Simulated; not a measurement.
A set of 12 reactions (ligand exchange), with CCSD(T)/CBS values in kJ/mol:

```json
{"reaction": "`B[Si](F)(F)[SiH3]` + `[NH2][AlH2]` → `B[NH][AlH2]` + `F[SiH](F)[SiH3]`", "ΔE": "-156.6"}
{"reaction": "`C=C[SiH2][AsH2]` + CH₃SH → `CS[AsH2]` + `C=C[SiH3]`", "ΔE": "17.5"}
{"reaction": "`[OH][GeH2][F]` + `[OH][GeH3]` → `[F][GeH2][O][GeH3]` + H₂O", "ΔE": "-17.9"}
{"reaction": "`CCB(S)Br` + H₂S → `SB(S)Br` + `CC`", "ΔE": "-60.0"}
{"reaction": "`[SiH3][O][AlH][O][SiH3]` + CH₃NH₂ → `C[NH][AlH][O][SiH3]` + `O[SiH3]`", "ΔE": "70.5"}
{"reaction": "`[SiH3][O][AlH][O][SiH3]` + HBr → `[SiH3][O][AlH][Br]` + `O[SiH3]`", "ΔE": "-2.2"}
{"reaction": "`[SiH3]C[Se][SiH3]` + `[CH3][In]([OH])[F]` → `[CH3][In]([F])[O][SiH3]` + `[SiH3]C[SeH]`", "ΔE": "-47.7"}
{"reaction": "`FC[S][SnH2][Cl]` + H₂Se → `[Cl][SnH2][SeH]` + `FCS`", "ΔE": "-18.6"}
{"reaction": "`F[CH2][AlH][O][SiH3]` + CH₃NH₂ → `C[NH][AlH][O][SiH3]` + `CF`", "ΔE": "-121.1"}
{"reaction": "`O[SiH](O)N[SiH2]Cl` + `[SiH3]S` → `[SiH3]S[SiH2]Cl` + `N[SiH](O)O`", "ΔE": "3.8"}
{"reaction": "`[CH3][Ga]([CH3])[TeH]` + `O[SiH3]` → `[CH3][Ga]([CH3])[O][SiH3]` + H₂Te", "ΔE": "34.0"}
{"reaction": "`CO[SiH](O)Cl` + CH₃NH₂ → `CN[SiH](Cl)OC` + H₂O", "ΔE": "39.2"}
```

Computed with an electronic-structure code on PBE0-D4/def2-TZVP structures; ΔE is electronic, products minus reactants. CBS: MP2 limit from def2 TZ/QZ plus the TZ coupled-cluster correction, frozen cores. This one scheme is used for every species. DFT in def2-TZVPP. B3LYP here is the variant with VWN-RPA as its local correlation; programs differ in this. def2 core potentials past Kr. For As, Br, Ga, Ge, In, Se, Sn, Te outer-core shells are correlated without core-valence functions, which leaves a few kJ/mol of doubt a bond. Scalar relativity is left out up to krypton. Each species was taken in one conformer, which may not be the lowest.

Give the mean, mean absolute and largest difference (level minus CCSD(T)/CBS, kJ/mol) for: r2SCAN-D4, B3LYP-D4, ωB97X-V, B2PLYP, PBE, B3LYP, HF/def2-TZVPP, SCS-MP2/def2-TZVPP, CCSD/def2-TZVPP, HF/def2-QZVPP, SCS-MP2/def2-QZVPP, HF/CBS(def2), MP2/CBS(def2), CCSD/CBS(def2). (Best estimate.)

The calculation gave: 
```csv
level,mean,mean absolute,largest
r2SCAN-D4,0.5,2.7,-7.1
B3LYP-D4,0.4,3.0,6.8
ωB97X-V,0.6,2.9,-8.7
B2PLYP,-0.4,4.3,7.4
PBE,1.8,7.4,15.5
B3LYP,0.4,5.3,10.9
HF/def2-TZVPP,-1.3,9.3,-27.4
SCS-MP2/def2-TZVPP,-1.5,4.6,-8.4
CCSD/def2-TZVPP,0.2,3.7,-8.8
HF/def2-QZVPP,-1.5,10.0,-29.6
SCS-MP2/def2-QZVPP,-1.6,3.4,-6.7
HF/CBS(def2),-1.5,10.1,-29.9
MP2/CBS(def2),-1.5,3.3,7.9
CCSD/CBS(def2),0.2,1.4,-4.0
```

The largest T1 diagnostic in the set is 0.016, for `[CH3][In]([OH])[F]` (customary mark 0.02).

CCSD(T)/CBS is a level of theory with its own doubt, and the functionals carry their triple-zeta basis error, so these figures describe this set and don't rank the functionals.

Wall-clock times of runs on species here (2 to 14 atoms): PBE0-D4/def2-TZVPP single point (41 runs), 0.2 to 9.5 s each on 2 to 4 threads, plus one NVIDIA H100 GPU for 3 of the runs; wB97X-V/def2-TZVPP single point (41 runs), 0.45 to 20 s each on 2 to 4 threads, plus one NVIDIA H100 GPU for 3 of the runs; CCSD(T)/def2-TZVPP single point (41 runs), 0.3 s to 8 min each on 2 to 4 threads, plus one NVIDIA H100 GPU for 7 of the runs; PBE0-D4/def2-TZVP vibrational analysis (31 runs), 0.8 s to 3.9 min each on 2 to 4 threads, plus one NVIDIA H100 GPU for 2 of the runs. They ran on various AMD EPYC, Arm Neoverse and Intel Xeon processors (where recorded). Some hosts and some GPUs were shared, and the program was a development build.
